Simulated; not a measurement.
Pa LIX, configuration [Ar] 3d10 4s2 4p3 (the NIST ground configuration).

Method: Dirac Kohn-Sham, LB94 model potential, spin-unpolarised, spherical densities, finite nucleus; open shells fill j = l - 1/2 first; Fermi nuclear charge, rms radius 5.6995 fm; computed with a radial shooting solver on a logarithmic mesh with Libxc functionals.

Energy parts (eV):
part                   energy
kinetic             829395.93
electron-nucleus  -1602992.95
Hartree             114498.24
(The LB94 potential has no energy functional, so no total or exchange-correlation energy is given.)

Orbitals (lengths in bohr, moments of r in powers of bohr; r(90%) holds 90 % of the orbital's charge):
1s1/2: occ. 2; eigenvalue (eV) -116392.1; <r> 0.01386; r(90%) 0.0256; small-component weight 1.24e-01
2s1/2: occ. 2; eigenvalue (eV) -24416.67; <r> 0.05732; r(90%) 0.0906; small-component weight 2.93e-02
2p1/2: occ. 2; eigenvalue (eV) -23706.37; <r> 0.04641; r(90%) 0.0784; small-component weight 2.95e-02
2p3/2: occ. 4; eigenvalue (eV) -20043.25; <r> 0.05646; r(90%) 0.0917; small-component weight 2.51e-02
3s1/2: occ. 2; eigenvalue (eV) -8524.137; <r> 0.1472; r(90%) 0.217; small-component weight 1.03e-02
3p1/2: occ. 2; eigenvalue (eV) -8203.123; <r> 0.1381; r(90%) 0.208; small-component weight 1.03e-02
3p3/2: occ. 4; eigenvalue (eV) -7332.015; <r> 0.1551; r(90%) 0.231; small-component weight 9.06e-03
3d3/2: occ. 4; eigenvalue (eV) -6826.164; <r> 0.1334; r(90%) 0.206; small-component weight 8.91e-03
3d5/2: occ. 6; eigenvalue (eV) -6645.182; <r> 0.1384; r(90%) 0.213; small-component weight 8.60e-03
4s1/2: occ. 2; eigenvalue (eV) -4161.165; <r> 0.2926; r(90%) 0.415; small-component weight 4.72e-03
4p1/2: occ. 2; eigenvalue (eV) -4020.365; <r> 0.2869; r(90%) 0.411; small-component weight 4.66e-03
4p3/2: occ. 1; eigenvalue (eV) -3719.375; <r> 0.3113; r(90%) 0.444; small-component weight 4.24e-03
4d3/2: occ. 0; eigenvalue (eV) -3505.260; <r> 0.2964; r(90%) 0.432; small-component weight 4.10e-03
4d5/2: occ. 0; eigenvalue (eV) -3441.867; <r> 0.3030; r(90%) 0.440; small-component weight 4.00e-03
5s1/2: occ. 0; eigenvalue (eV) -2473.364; <r> 0.4893; r(90%) 0.680; small-component weight 2.70e-03

The highest occupied level is 4p3/2 at -3719.4 eV. For comparison, the ionisation energy in NIST's Atomic Spectra Database is 3709 eV (theoretical). In exact Kohn-Sham theory the highest level is minus the ionisation energy, but local and semilocal functionals leave it too shallow, through self-interaction and a potential that decays too fast; potentials with the right tail come closer.

Beside tabulated values, note that spin-unpolarised runs miss the spin-polarisation part of the exchange energy of open shells.

The run behind this took 0.1 s on one thread (processor not recorded).
